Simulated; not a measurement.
A CCSD(T) single point on CH7ClO3Si2 (`O[SiH](O)C[SiH](O)Cl`).

```yaml
crystal:
  periodic: [false, false, false]
  atoms:
    - {symbol: O, position_ang: [1.117116, -0.313004, -1.998975]}
    - {symbol: Si, position_ang: [-0.362284, -0.342557, -1.305558]}
    - {symbol: O, position_ang: [-0.608885, -1.713300, -0.398749]}
    - {symbol: C, position_ang: [-0.599337, 1.029905, -0.073546]}
    - {symbol: Si, position_ang: [0.324432, 0.747958, 1.512310]}
    - {symbol: O, position_ang: [-0.133305, -0.646463, 2.213585]}
    - {symbol: Cl, position_ang: [2.347564, 0.693676, 1.012386]}
    - {symbol: H, position_ang: [1.858872, -0.141402, -1.410146]}
    - {symbol: H, position_ang: [-1.313286, -0.318842, -2.439237]}
    - {symbol: H, position_ang: [-0.539347, -2.557717, -0.847807]}
    - {symbol: H, position_ang: [-0.290100, 1.976164, -0.528031]}
    - {symbol: H, position_ang: [-1.664244, 1.109315, 0.174820]}
    - {symbol: H, position_ang: [0.193111, 1.821583, 2.515559]}
    - {symbol: H, position_ang: [-0.330317, -1.345306, 1.573387]}
basis:
  gaussian: {orbitals: def2-TZVPP}
correlation: {method: ccsd_t}
```

```sh
$ dft run in.yaml --threads 2 --pin off --events-out ev --progress --plain --max-ram 32768MiB --backend cuda --devices 0, --max-vram 18GiB
```

The program prints (abridged):

```
Functional definition: HF
2069 factors; integrals over basis functions are off by at most 1.2e-3 eV
mean field evaluation 1: about -35484.6065 eV, gradient 6.0e1 eV
mean field evaluation 2: about -35485.0105 eV, gradient 6.1e1 eV
mean field evaluation 4: about -35491.8595 eV, gradient 4.6e0 eV
mean field evaluation 8: about -35491.9532 eV, gradient 2.9e-1 eV
mean field -35491.95359630 eV, -1304.3052373539 hartree, gradient 5.8e-6 eV, S^2 0.000000; 0 other end points of the search recorded, 0 dependent functions left out
19 core orbitals not correlated: weight in the atoms' cores, before any rotation towards them, 1.000 or more for the frozen orbitals, at most 0.000 for the correlated occupied ones
reference -35491.95359630 eV, -1304.3052373539 hartree; 22, 22 occupied and 307, 307 virtual orbitals, 2069 factors
second order -36.08946403 eV of doubles, -0.00000000 eV of singles
cycle   1  -36.48678583 eV  change   -4.0e-1 eV  update   1.2e-1
cycle   2  -37.26359011 eV  change   -7.8e-1 eV  update   3.3e-2
cycle   3  -37.43327833 eV  change   -1.7e-1 eV  update   1.7e-2
cycle   4  -37.41370770 eV  change    2.0e-2 eV  update   3.5e-3
cycle   5  -37.41230222 eV  change    1.4e-3 eV  update   1.6e-3
cycle   6  -37.41311379 eV  change   -8.1e-4 eV  update   4.4e-4
cycle   7  -37.41282220 eV  change    2.9e-4 eV  update   1.7e-4
cycle   8  -37.41275952 eV  change    6.3e-5 eV  update   4.9e-5
cycle   9  -37.41277913 eV  change   -2.0e-5 eV  update   1.8e-5
perturbative correction -1.42970640 eV, -0.0525407410 hartree
Total energy: -35530.79608183 eV, -1305.7326723686 hartree
```

It took 38 s on 2 threads of an AMD EPYC 7R13 on a shared host and a share of an NVIDIA H100 80 GB, with 0.82 GiB of host memory at the peak.

The correlation energy is -38.842 eV, 3.7 % of it from (T); the T1 diagnostic reads 0.0112.
